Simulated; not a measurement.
The nuclear charge of neutral actinium is varied continuously with 89 electrons held in [Rn] 6d1 7s2. Method: scalar-relativistic Kohn-Sham, SCAN, spin-polarised, spherical densities, finite nucleus; open shells are filled with parallel spins first (spin-orbit coupling, left out, can overturn this in heavy ions); meta-GGA in the generalised Kohn-Sham scheme; Fermi nuclear charge, rms radius 5.6697 fm; computed with a radial shooting solver on a logarithmic mesh with Libxc functionals. By the Hellmann-Feynman theorem dE/dZ = E(electron-nucleus)/Z, the electronic potential at the nucleus (averaged over a nucleus of fixed radius). The scalar-relativistic energy here is not variational (the density holds large components alone), so the two differ by a part that grows with Z.

| Z | E (hartree) | E(electron-nucleus)/Z (hartree) | HOMO | e(HOMO) (eV) | <r> HOMO (bohr) |
|---|---|---|---|---|---|
| 88.8 | -25548.6036 | -724.089 | 6d | -1.328 | 3.707 |
| 89 | -25695.4023 | -726.764 | 6d | -2.527 | 3.476 |
| 89.2 | -25842.7522 | -729.443 | 6d | -3.833 | 3.299 |
| 89.4 | -25990.6540 | -732.127 | 6d | -5.231 | 3.156 |
| 89.6 | -26139.1093 | -734.815 | 6d | -6.712 | 3.036 |
| 89.8 | -26288.1184 | -737.507 | 6d | -8.271 | 2.932 |

The central difference of E at Z = 89 is -735.371 hartree, to compare with the third column; the second derivative is -13.8 hartree. No converged solution with all levels bound was reached at Z = 90.

Cost: 7 timed runs behind this (1 unconverged or failed) lasted 0.53 to 2.6 s of wall time each (median 0.64 s), on one thread (processor not recorded).
